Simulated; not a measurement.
Effect of the nuclear size on neutral roentgenium, [Rn] 5f14 6d10 7s1. All-electron calculation, Dirac Kohn-Sham, exchange-only LDA, spin-unpolarised, spherical densities, finite nucleus; Fermi nuclear charge, rms radius 6.05 fm. Program: a radial shooting solver on a logarithmic mesh with Libxc functionals. The rms radius is varied about that value; shifts are against it.

rms radius (fm) = 4.8841: total energy shift (eV) -878; density at nucleus (e/bohr^3) 3.865e+07; 1s1/2 shift (meV) -314000; 2s1/2 shift (meV) -66200; 6s1/2 shift (meV) -329; 6p1/2 shift (meV) -46.8; 7s1/2 shift (meV) -33.7; 6d5/2 shift (meV) 6.04; 7p1/2 (empty) shift (meV) -1.16
rms radius (fm) = 5.5014: total energy shift (eV) -416; density at nucleus (e/bohr^3) 3.47e+07; 1s1/2 shift (meV) -149000; 2s1/2 shift (meV) -31400; 6s1/2 shift (meV) -156; 6p1/2 shift (meV) -22.3; 7s1/2 shift (meV) -15.9; 6d5/2 shift (meV) 2.87; 7p1/2 (empty) shift (meV) -0.554
rms radius (fm) = 6.0522: total energy shift (eV) 0; density at nucleus (e/bohr^3) 3.183e+07; 1s1/2 shift (meV) 0.000; 2s1/2 shift (meV) 0.000; 6s1/2 shift (meV) 0.000; 6p1/2 shift (meV) 0.000; 7s1/2 shift (meV) 0.000; 6d5/2 shift (meV) 0.000; 7p1/2 (empty) shift (meV) 0.000
rms radius (fm) = 6.4759: total energy shift (eV) 323; density at nucleus (e/bohr^3) 2.994e+07; 1s1/2 shift (meV) 116000; 2s1/2 shift (meV) 24300; 6s1/2 shift (meV) 121; 6p1/2 shift (meV) 17.3; 7s1/2 shift (meV) 12.3; 6d5/2 shift (meV) -2.22; 7p1/2 (empty) shift (meV) 0.433
rms radius (fm) = 7.2868: total energy shift (eV) 947; density at nucleus (e/bohr^3) 2.69e+07; 1s1/2 shift (meV) 339000; 2s1/2 shift (meV) 71200; 6s1/2 shift (meV) 353; 6p1/2 shift (meV) 51.0; 7s1/2 shift (meV) 36.1; 6d5/2 shift (meV) -6.52; 7p1/2 (empty) shift (meV) 1.28

Slopes of the eigenvalues against <r^2> in GHz/fm^2, as finite differences over the two radii next to the reference (eigenvalue slopes, not the field-shift constants of lines): 1s1/2 5480000, 2s1/2 1150000, 6s1/2 5720, 6p1/2 820, 7s1/2 586, 6d5/2 -105, 7p1/2 (empty) 20.5.

Run times: 5 timed runs behind this took 0.29 s of wall time each, on one thread (processor not recorded).
